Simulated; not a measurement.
# Nudged elastic band run: FH8NSi2

Input:

```yaml
crystal:
  periodic: [false, false, false]
  atoms:
    - { symbol: Si, position_ang: [0.410111, 0.042434, -0.200784] }
    - { symbol: F, position_ang: [0.546517, -0.928576, 1.094832] }
    - { symbol: H, position_ang: [1.753864, 0.053639, -0.843585] }
    - { symbol: H, position_ang: [0.075386, 1.425107, 0.208977] }
    - { symbol: H, position_ang: [-0.566064, -0.508925, -1.169628] }
    - { symbol: "N", position_ang: [-2.222486, -0.223564, 1.378051] }
    - { symbol: H, position_ang: [-2.876897, -0.846817, 0.916963] }
    - { symbol: Si, position_ang: [-2.854136, 1.204198, 2.152393] }
    - { symbol: H, position_ang: [-3.722451, 0.980715, 3.348998] }
    - { symbol: H, position_ang: [-1.695027, 2.025748, 2.586418] }
    - { symbol: H, position_ang: [-3.666447, 1.941641, 1.148996] }
    - { symbol: H, position_ang: [-1.520569, -0.765501, 1.870668] }
basis:
  gaussian: { orbitals: "6-31G*" }
hamiltonian:
  xc: b3lyp
  dispersion: d4
neb:
  order_check: false
  images: 7
  f_tol: 0.05
  max_iterations: 60
  initial_path: linear
  final_atoms:
    - { symbol: Si, position_ang: [-0.45146025, 0.34563443, -0.30252777] }
    - { symbol: F, position_ang: [-0.40575608, -1.41462443, 2.47684845] }
    - { symbol: H, position_ang: [0.59970954, 0.9997886, 0.50688018] }
    - { symbol: H, position_ang: [-0.79596728, 1.21813996, -1.46113944] }
    - { symbol: H, position_ang: [0.01474364, -0.96377709, -0.82287763] }
    - { symbol: "N", position_ang: [-1.83306592, 0.06228326, 0.76468165] }
    - { symbol: H, position_ang: [-2.60207662, -0.4342083, 0.31579688] }
    - { symbol: Si, position_ang: [-2.35322703, 1.18764894, 2.02683909] }
    - { symbol: H, position_ang: [-3.09828244, 0.43005949, 3.06169314] }
    - { symbol: H, position_ang: [-1.13129214, 1.79768426, 2.59413645] }
    - { symbol: H, position_ang: [-3.24135075, 2.26075332, 1.49737504] }
    - { symbol: H, position_ang: [-1.04017368, -1.08928343, 1.83459296] }
```

Launched with:

```bash
$ dft run input.yaml --threads 2 --pin off --max-ram 3072MiB --backend cpu --events-out ev --progress --plain --runs-dir out
```

Output, in part (warnings, iteration lines, the closing report on the highest movable image, with atoms numbered from 0):

```
NEB end point (image 0): max|allowed force component| = 1.675e-2 eV/Å (the criterion of neb.relax_end_points is 1.000e-2)
NEB end point (image 8): max|allowed force component| = 1.662e-2 eV/Å (the criterion of neb.relax_end_points is 1.000e-2)
NEB iter   1: max|band force component| = 9.284e0 eV/Å  barrier→ = 6.0473 eV  barrier← = 5.2734 eV  Δτ_max = 0.2000 Å  (221 SCF iters)
NEB iter   2: max|band force component| = 5.058e0 eV/Å  barrier→ = 2.5916 eV  barrier← = 1.8177 eV  Δτ_max = 0.2000 Å  (197 SCF iters)
NEB iter   3: max|band force component| = 5.462e0 eV/Å  barrier→ = 1.6012 eV  barrier← = 0.8273 eV  Δτ_max = 0.1000 Å  (195 SCF iters)
NEB iter   4: max|band force component| = 9.519e-1 eV/Å  barrier→ = 1.4648 eV  barrier← = 0.6909 eV  Δτ_max = 0.1071 Å  (176 SCF iters)
NEB iter   5: max|band force component| = 7.600e-1 eV/Å  barrier→ = 1.4618 eV  barrier← = 0.6879 eV  Δτ_max = 0.1737 Å  (176 SCF iters)
NEB iter   6: max|band force component| = 4.918e-1 eV/Å  barrier→ = 1.4736 eV  barrier← = 0.6997 eV  CI = image 5  Δτ_max = 0.1562 Å  (172 SCF iters)
NEB iter   7: max|band force component| = 8.594e-1 eV/Å  barrier→ = 1.5493 eV  barrier← = 0.7754 eV  CI = image 5  Δτ_max = 0.0806 Å  (172 SCF iters)
NEB iter   8: max|band force component| = 2.431e-1 eV/Å  barrier→ = 1.5174 eV  barrier← = 0.7435 eV  CI = image 5  Δτ_max = 0.1398 Å  (169 SCF iters)
NEB iter   9: max|band force component| = 2.188e-1 eV/Å  barrier→ = 1.4805 eV  barrier← = 0.7066 eV  CI = image 5  Δτ_max = 0.1608 Å  (163 SCF iters)
NEB iter  10: max|band force component| = 1.404e-1 eV/Å  barrier→ = 1.4624 eV  barrier← = 0.6885 eV  CI = image 5  Δτ_max = 0.1507 Å  (169 SCF iters)
NEB iter  11: max|band force component| = 2.202e-1 eV/Å  barrier→ = 1.4579 eV  barrier← = 0.6840 eV  CI = image 5  Δτ_max = 0.0746 Å  (168 SCF iters)
NEB iter  12: max|band force component| = 1.754e-1 eV/Å  barrier→ = 1.4564 eV  barrier← = 0.6825 eV  CI = image 5  Δτ_max = 0.0365 Å  (165 SCF iters)
NEB iter  13: max|band force component| = 8.668e-2 eV/Å  barrier→ = 1.4558 eV  barrier← = 0.6819 eV  CI = image 5  Δτ_max = 0.0326 Å  (163 SCF iters)
NEB iter  14: max|band force component| = 6.468e-2 eV/Å  barrier→ = 1.4554 eV  barrier← = 0.6815 eV  CI = image 5  Δτ_max = 0.0753 Å  (159 SCF iters)
NEB iter  15: max|band force component| = 1.508e-1 eV/Å  barrier→ = 1.4550 eV  barrier← = 0.6811 eV  CI = image 5  Δτ_max = 0.0365 Å  (163 SCF iters)
NEB iter  16: max|band force component| = 4.242e-2 eV/Å  barrier→ = 1.4546 eV  barrier← = 0.6807 eV  CI = image 5  Δτ_max = 0.0345 Å  (311 SCF iters)
NEB iter  17: max|band force component| = 4.627e-2 eV/Å  barrier→ = 1.4540 eV  barrier← = 0.6801 eV  CI = image 5  Δτ_max = 0.0000 Å  (50 SCF iters)
Total energy: -20093.06311066 eV, -738.4064497494 hartree
Atom 0 at    -0.544406     0.108336    -0.184586 Å, force    -0.004684    -0.001967     0.000245 eV/Å
Atom 1 at    -0.056455    -1.363810     1.210194 Å, force     0.007837    -0.004546     0.005855 eV/Å
Atom 2 at     0.680981     0.783902     0.292906 Å, force     0.003988     0.008737    -0.003585 eV/Å
Atom 3 at    -1.199323     1.201880    -0.998171 Å, force     0.000419    -0.003502     0.003710 eV/Å
Atom 4 at    -0.476735    -0.994472    -1.169107 Å, force    -0.002842    -0.001072    -0.003666 eV/Å
Atom 5 at    -1.910136    -0.066391     1.113854 Å, force    -0.006434     0.014728    -0.010543 eV/Å
Atom 6 at    -2.778523    -0.394853     0.688126 Å, force     0.001192    -0.007984    -0.004315 eV/Å
Atom 7 at    -2.174405     1.262440     2.279992 Å, force     0.009464    -0.005437     0.002376 eV/Å
Atom 8 at    -3.008573     0.753708     3.396074 Å, force    -0.003305    -0.000968    -0.000410 eV/Å
Atom 9 at    -0.837761     1.668734     2.764198 Å, force    -0.000862    -0.002052     0.000908 eV/Å
Atom 10 at    -2.864407     2.397018     1.619218 Å, force     0.001859     0.002187     0.000927 eV/Å
Atom 11 at    -1.168455    -0.956394     1.479601 Å, force    -0.006633     0.001876     0.008498 eV/Å
Dipole moment:    -0.638495     0.254946     0.170034 e Å
```

It converged. The band force fell under the threshold earlier too, but the program's further tests of the path sent the band on. Another band between the same ends (7 images) ends at a top of the same energy, where a vibrational analysis finds 1 clearly imaginary mode. The orbitals stay closed-shell, which can raise the energy where a bond breaks towards radicals; this wasn't checked here.

Final band (atoms are numbered from 1 in the order of the input):

```tsv
image	path coordinate (Å)	energy (eV)	Si1–F2 (Å)	N6–H12 (Å)	Si1–N6 (Å)
0	0.00	0.00	1.62	1.01	3.08
1	0.89	0.00	1.62	1.01	3.06
2	1.79	0.04	1.62	1.01	2.98
3	2.68	0.35	1.63	1.01	2.69
4	3.57	0.79	1.69	1.02	2.17
5	4.47	1.45	2.09	1.21	1.89
6	5.05	0.99	2.60	1.59	1.80
7	5.62	0.80	3.10	1.74	1.78
8	6.20	0.77	3.29	1.76	1.77
```

The run took 4.7 min on 2 threads of Arm Neoverse V1 (shared host), peak memory 0.17 GiB.
